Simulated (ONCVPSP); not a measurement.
# Wu-Cohen ONCV dataset for Ru (Z = 44), non-relativistic all-electron reference.

Input for ONCVPSP 4.0.1:

```
# ATOM AND REFERENCE CONFIGURATION
# atsym  z   nc   nv     iexc    psfile
  Ru 44.00    6    4  -118130      upf
#
#   n    l    f
    1    0    2.00
    2    0    2.00
    2    1    6.00
    3    0    2.00
    3    1    6.00
    3    2   10.00
    4    0    2.00
    4    1    6.00
    4    2    7.00
    5    0    1.00
#
# PSEUDOPOTENTIAL AND OPTIMIZATION
# lmax
    2
#
#   l,   rc,      ep,       ncon, nbas, qcut
    0    1.90    0.00    4    7    6.10
    1    1.45    0.00    4    8    9.10
    2    1.65    0.00    3    8    9.10
#
# LOCAL POTENTIAL
# lloc, lpopt,  rc(5),   dvloc0
    4    5    1.10    0.00
#
# VANDERBILT-KLEINMAN-BYLANDER PROJECTORs
# l, nproj, debl
    0    2    1.70
    1    3    2.10
    2    2    1.20
#
# MODEL CORE CHARGE
# icmod, fcfact, rcfact
    3    3.75    1.80
#
# LOG DERIVATIVE ANALYSIS
# epsh1, epsh2, depsh
   -4.00    5.00    0.02
#
# OUTPUT GRID
# rlmax, drl
    6.00    0.01
#
# TEST CONFIGURATIONS
# ncnf
    4
# nvcnf
#   n    l    f
    4
    4    0    2.00
    4    1    6.00
    4    2    7.00
    5    0    0.00
#
    4
    4    0    2.00
    4    1    6.00
    4    2    6.00
    5    0    0.00
#
    4
    4    0    2.00
    4    1    6.00
    4    2    5.00
    5    0    0.00
#
    4
    4    0    2.00
    4    1    6.00
    4    2    4.00
    5    0    0.00
#
```

Command:

```bash
oncvpspnr.x < Ru.dat > Ru.out
```

Output (shortened: citation, most of the input echo, consistency checks and plot data are left out):

```
ONCVPSP  (Optimized Norm-Conservinng Vanderbilt PSeudopotential)
scalar-relativistic version 4.0.1

#   n    l    f        energy (Ha)
    1    0    2.00    -7.8380263E+02
    2    0    2.00    -1.1062816E+02
    2    1    6.00    -1.0237665E+02
    3    0    2.00    -1.9393457E+01
    3    1    6.00    -1.6153957E+01
    3    2   10.00    -1.0184969E+01
    4    0    2.00    -2.6259869E+00
    4    1    6.00    -1.6627834E+00
    4    2    7.00    -2.0329747E-01
    5    0    1.00    -1.4352859E-01

Reference configufation results
  iterations    31
  all-electron total energy (Ha)   -4.44254790D+03

Begin loop to  construct optimized pseudo wave functions
and semi-local pseudopoentials for all angular momenta

Calculating optimized projector #   1

 for l=   0

    Fraction of norm inside rc  0.977070
    Optimizing pswf for qcut=   6.11 a_B^-1,  ecut=  18.67 Ha
    Residual kinetic energy error=  7.01D-06 Ha

    Energy error per electron        Cutoff
         Ha          eV             Ha
         0.01000     0.27211        5.21
         0.00100     0.02721       12.30
         0.00010     0.00272       15.60
         0.00001     0.00027       18.43

Calculating optimized projector #   2

 for l=   0

    Fraction of norm inside rc  0.075652
    Optimizing pswf for qcut=   6.11 a_B^-1,  ecut=  18.67 Ha
    Residual kinetic energy error=  1.75D-05 Ha

    Energy error per electron        Cutoff
         Ha          eV             Ha
         0.01000     0.27211        4.01
         0.00100     0.02721       11.53
         0.00010     0.00272       15.99
         0.00001     0.00027       21.21

   Wellstate for l =  1  n =  5
     eigenvalue =   0.4372
     asymptotic potential =   0.9372
     half-point radius =  3.0691

   Wellstate for l =  1  n =  6
     eigenvalue =   2.5372
     asymptotic potential =   3.0372
     half-point radius =  2.9605

Calculating optimized projector #   1

 for l=   1

    Fraction of norm inside rc  0.798306
    Optimizing pswf for qcut=   9.09 a_B^-1,  ecut=  41.33 Ha
    Residual kinetic energy error=  3.18D-06 Ha

    Energy error per electron        Cutoff
         Ha          eV             Ha
         0.01000     0.27211       17.62
         0.00100     0.02721       28.25
         0.00010     0.00272       34.16
         0.00001     0.00027       38.90

Calculating optimized projector #   2

 for l=   1

    Fraction of norm inside rc  0.083736
    Optimizing pswf for qcut=   9.09 a_B^-1,  ecut=  41.33 Ha
    Residual kinetic energy error=  2.98D-06 Ha

    Energy error per electron        Cutoff
         Ha          eV             Ha
         0.01000     0.27211        9.94
         0.00100     0.02721       25.90
         0.00010     0.00272       33.32
         0.00001     0.00027       38.75

Calculating optimized projector #   3

 for l=   1

    Fraction of norm inside rc  0.076272
    Optimizing pswf for qcut=   9.09 a_B^-1,  ecut=  41.33 Ha
    Residual kinetic energy error=  1.16D-05 Ha

    Energy error per electron        Cutoff
         Ha          eV             Ha
         0.01000     0.27211       11.91
         0.00100     0.02721       29.26
         0.00010     0.00272       36.50
         0.00001     0.00027       42.21

   Wellstate for l =  2  n =  5
     eigenvalue =   0.9967
     asymptotic potential =   1.4967
     half-point radius =  3.3367

Calculating optimized projector #   1

 for l=   2

    Fraction of norm inside rc  0.579227
    Optimizing pswf for qcut=   9.11 a_B^-1,  ecut=  41.49 Ha
    Residual kinetic energy error=  5.07D-08 Ha

    Energy error per electron        Cutoff
         Ha          eV             Ha
         0.01000     0.27211       18.97
         0.00100     0.02721       25.03
         0.00010     0.00272       29.96
         0.00001     0.00027       34.19

Calculating optimized projector #   2

 for l=   2

    Fraction of norm inside rc  0.166029
    Optimizing pswf for qcut=   9.11 a_B^-1,  ecut=  41.49 Ha
    Residual kinetic energy error=  8.66D-08 Ha

    Energy error per electron        Cutoff
         Ha          eV             Ha
         0.01000     0.27211       18.63
         0.00100     0.02721       25.01
         0.00010     0.00272       30.27
         0.00001     0.00027       34.74

Construct Vanderbilt / Kleinmman-Bylander projectors

B matrix Hermiticity error, ll=   0
   1   2    6.2927E-09

  Orthonormal projector coefficients  1.1121E+01  1.7757E+00

B matrix Hermiticity error, ll=   1
   1   2    1.2719E-08
   1   3   -3.0686E-08
   2   3    3.5206E-09

  Orthonormal projector coefficients  1.2619E+01  2.9729E+00  4.1484E-01

B matrix Hermiticity error, ll=   2
   1   2    3.0579E-09

  Orthonormal projector coefficients  3.5554E+00  5.7623E-01

Model core correction analysis
  based on d2Exc/dn_idn_j

d2excae - all-electron derivatives

   -3.176452D-02   -2.898105D-02   -1.735832D-02   -1.599617D-03
   -2.898119D-02   -2.734275D-02   -1.805620D-02   -1.952535D-03
   -1.735854D-02   -1.805633D-02   -1.785416D-02   -8.752010D-03
   -1.599598D-03   -1.952276D-03   -8.746488D-03   -3.255444D-02

d2excps - pseudofunction derivatives with no core correction

   -4.555742D-02   -3.193474D-02   -1.778715D-02   -2.728972D-03
   -3.193596D-02   -3.071004D-02   -1.974189D-02   -2.142487D-03
   -1.778754D-02   -1.974209D-02   -1.873282D-02   -8.786728D-03
   -2.729750D-03   -2.142243D-03   -8.781206D-03   -3.263405D-02

rms 2nd derivative error    3.779010E-03

rmatch, rhocmatch    0.6934   16.0981

Teter function model core charge with specified parameters

d2excps - pseudofunction derivatives with core correction

   -2.466476D-02   -2.179247D-02   -1.359962D-02   -1.423149D-03
   -2.179242D-02   -2.276824D-02   -1.601562D-02   -1.641953D-03
   -1.359961D-02   -1.601562D-02   -1.684403D-02   -8.615886D-03
   -1.423107D-03   -1.641681D-03   -8.610372D-03   -3.254687D-02

rms 2nd derivative error    3.645075E-03

Pseudoatom total energy  -95.199964

Diagnostic tests using Vanderbilt-Kleinman-Bylander pseudopotentials
  1 or more projectors used as specified by nproj input data

   l    rcore       rmatch      e in        delta e   norm test  slope test

   0   1.9057089   1.9635703  -2.6259869   0.0000001   1.0000003   1.0000003
   0   1.9057089   1.9635703  -0.1435286   0.0000000   1.0000000   1.0000000

   1   1.4559532   1.5001591  -1.6627834   0.0000003   1.0000001   1.0000002
   1   1.4559532   1.5001591   0.4372166  -0.0000000   1.0000000   1.0000000
   1   1.4559532   1.5001591   2.5372166  -0.0000000   1.0000000   1.0000000

   2   1.6508401   1.7009632  -0.2032975  -0.0000035   0.9999981   0.9999869
   2   1.6508401   1.7009632   0.9967025  -0.0000004   0.9999982   0.9999982

 Testing for bound ghosts
   n   l    E NL Schr. Eq   E Basis Diag.   E Cutoff

   1   0       -2.625987       -2.625985     52.62
   2   0       -0.143529       -0.107367     52.62

   2   1       -1.662783       -1.662715    186.67

   3   2       -0.203301       -0.198200    126.30

 Testing for highly-localized positive-energy ghosts
       l    <radius>/rc     E Basis Diag.   E Cutoff

       0        0.621851        3.899794     52.62  WARNING - GHOST(+)

Test configuration 0

   n   l     f        eae           eps        diff
   1   0  2.0000 -783.80262878
   2   0  2.0000 -110.62815765
   2   1  6.0000 -102.37665114
   3   0  2.0000  -19.39345713
   3   1  6.0000  -16.15395722
   3   2 10.0000  -10.18496879
   4   0  2.0000   -2.62598689   -2.62598678    1.05D-07
   4   1  6.0000   -1.66278338   -1.66278307    3.09D-07
   4   2  7.0000   -0.20329747   -0.20330094   -3.47D-06
   5   0  1.0000   -0.14352859   -0.14352859    0.00D+00

    Total energies and differences
      AE_ref= -4.44254790D+03  AE_tst= -4.44254790D+03  dif=  0.00D+00
      PS_ref= -9.51999645D+01  PS_tst= -9.51999645D+01  dif= -2.84D-14
      PSP excitation error=  2.84D-14

Test configuration 1

   n   l     f        eae           eps        diff
   1   0  2.0000 -784.06774060
   2   0  2.0000 -110.88951244
   2   1  6.0000 -102.63825539
   3   0  2.0000  -19.65610968
   3   1  6.0000  -16.41658495
   3   2 10.0000  -10.44726562
   4   0  2.0000   -2.89244766   -2.89343334   -9.86D-04
   4   1  6.0000   -1.93033222   -1.93057659   -2.44D-04
   4   2  7.0000   -0.46753027   -0.46747390    5.64D-05

    Total energies and differences
      AE_ref= -4.44254790D+03  AE_tst= -4.44229769D+03  dif=  2.50D-01
      PS_ref= -9.51999645D+01  PS_tst= -9.49497070D+01  dif=  2.50D-01
      PSP excitation error= -5.30D-05

Test configuration 2

   n   l     f        eae           eps        diff
   1   0  2.0000 -784.55061494
   2   0  2.0000 -111.37678260
   2   1  6.0000 -103.12518165
   3   0  2.0000  -20.14081122
   3   1  6.0000  -16.90133426
   3   2 10.0000  -10.93255070
   4   0  2.0000   -3.36412438   -3.36520033   -1.08D-03
   4   1  6.0000   -2.39629633   -2.39647640   -1.80D-04
   4   2  6.0000   -0.89881871   -0.89881451    4.20D-06

    Total energies and differences
      AE_ref= -4.44254790D+03  AE_tst= -4.44162009D+03  dif=  9.28D-01
      PS_ref= -9.51999645D+01  PS_tst= -9.42721430D+01  dif=  9.28D-01
      PSP excitation error= -2.06D-05

Test configuration 3

   n   l     f        eae           eps        diff
   1   0  2.0000 -785.11443907
   2   0  2.0000 -111.94699782
   2   1  6.0000 -103.69501586
   3   0  2.0000  -20.70446750
   3   1  6.0000  -17.46511793
   3   2 10.0000  -11.49742398
   4   0  2.0000   -3.90145021   -3.90342697   -1.98D-03
   4   1  6.0000   -2.92526826   -2.92540452   -1.36D-04
   4   2  5.0000   -1.38917287   -1.38918251   -9.64D-06

    Total energies and differences
      AE_ref= -4.44254790D+03  AE_tst= -4.44048046D+03  dif=  2.07D+00
      PS_ref= -9.51999645D+01  PS_tst= -9.31324956D+01  dif=  2.07D+00
      PSP excitation error= -3.33D-05

Test configuration 4

psatom: WARNING lschvkbb convergence error n,l,iter=   3   2   5
ea(ii),et,emin,emax -2.433632E-01 -2.676995E-01 -2.676995E-01 -2.676995E-01
run_config: WARNING for fully non-local PS atom, stg. 1
 WARNING no output for configuration 5
```

oncvpspnr.x prints “scalar-relativistic version” in its banner although the run is non-relativistic.

The run took about 3.5 s on one core of a shared server CPU.
